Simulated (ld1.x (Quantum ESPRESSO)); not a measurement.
**Cutoff test, cobalt (Co), TM**

- Element: Co
- Generator: ld1.x (Quantum ESPRESSO) 7.5
- Type: norm-conserving Troullier–Martins (Kleinman–Bylander form)
- Functional: PW91
- Relativity: scalar-relativistic
- Frozen core: [Ne]
- Valence charge: 17
- Reference configuration: 3s2 3p6 3d7 4s2 4p0
- Partial waves: 3p (bound): rc 1.20 bohr; 3d (bound): rc 0.85 bohr; 3s (bound): rc 0.85 bohr
- Local potential: the s channel
- Core correction: a·sin(br)/r model core inside 0.55 bohr

Occupied shells without a wave of their own: 4s. They enter only through the test configuration that unscreens the potential, and ld1.x also counts them in the model core charge.

The pseudo-atom Hamiltonian at the reference potential is diagonalised in spherical Bessel functions j_l(qr) that vanish at 20 bohr, with q² up to the cutoff. All-electron valence levels (Ry): 3p -4.8278, 4p -0.0976, 3d -0.6087, 3s -7.5265, 4s -0.4063.

Problem. How do the lowest levels (Ry) of each channel move with the cutoff, and are there ghosts?

Solution.

```
cutoff (Ry)     p #1     p #2    p #3     d #1     s #1     s #2    s #3    f #1    f #2  Σ f·Δε (mRy)
          8  -1.5207  -0.0137  0.0816   0.0627  -6.1771  -0.2933  0.0177  0.1174  0.2372       27478.2
         25  -4.0633  -0.0734  0.0599   0.0612  -6.7410  -0.3623  0.0091  0.1174  0.2371       10947.0
         50  -4.7814  -0.0961  0.0547   0.0562  -7.2644  -0.3912  0.0059  0.1174  0.2371        5498.2
        100  -4.8272  -0.0984  0.0542  -0.1361  -7.4959  -0.4107  0.0039  0.1174  0.2371        3375.6
        180  -4.8278  -0.0985  0.0542  -0.5631  -7.5204  -0.4119  0.0037  0.1174  0.2371         331.8
        400  -4.8278  -0.0985  0.0542  -0.6085  -7.5266  -0.4124  0.0037  0.1174  0.2371           0.0
```

Result: no extra level below or beside the all-electron valence levels (p, d, s, f tested); 10 mRy is reached at 260 Ry and 1 mRy at over 300 Ry.

ld1.x takes every shell without a wave as core, so the model core holds the 4s electrons as well and exchange and correlation see them twice. This cancels in the reference configuration, but the file is broken for other ones, and its errors say nothing about a proper core correction. Its largest configuration-test error is -1804 meV.

Run time: the run behind this took 1.3 s of wall time on one thread (processor not recorded).
